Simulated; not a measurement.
Question: Ionisation of the berkelium ion Bk43+, [Kr] 4d10 4f8, to [Kr] 4d10 4f7 as the strength of local exchange is varied. All-electron calculation, non-relativistic Kohn-Sham, Slater X-alpha exchange (alpha = 2/3 is LDA exchange), no correlation, spin-unpolarised, spherical densities, point nucleus; relativity is left out, which matters for an element this heavy. Program: a radial shooting solver on a logarithmic mesh with Libxc functionals.

| alpha | E(Bk43+) (hartree) | exchange (hartree) | IE (eV) | -e of the level emptied (eV) | <r> of it (bohr) |
|---|---|---|---|---|---|
| 0.662 | -28004.9038 | -382.8553 | 2137.0 | 2098.5 (4f) | 0.2881 |
| 0.667 | -28007.7956 | -385.7788 | 2137.9 | 2099.3 (4f) | 0.2881 |
| 0.859 | -28119.0202 | -498.4011 | 2169.4 | 2130.7 (4f) | 0.2862 |
| 1.013 | -28208.4858 | -589.2418 | 2194.9 | 2156.1 (4f) | 0.2846 |
| ? | -28182.3199 | -562.6507 | 2187.5 | 2148.7 (4f) | 0.2851 |

Which alpha was used in the last row?

Answer: alpha = 0.968. NIST Atomic Spectra Database: 2050 +/- 100 eV (theoretical). The central value is not met in this range of alpha. Relativity is left out here, which matters for elements this heavy. Spin polarisation and multiplet splitting are left out, so open shells lie too high by an amount that depends on their filling.

Beside tabulated values, note that spin-unpolarised runs miss the spin-polarisation part of the exchange energy of open shells.

Timing: 10 timed runs behind this took 0.08 s of wall time each, on one thread (processor not recorded).
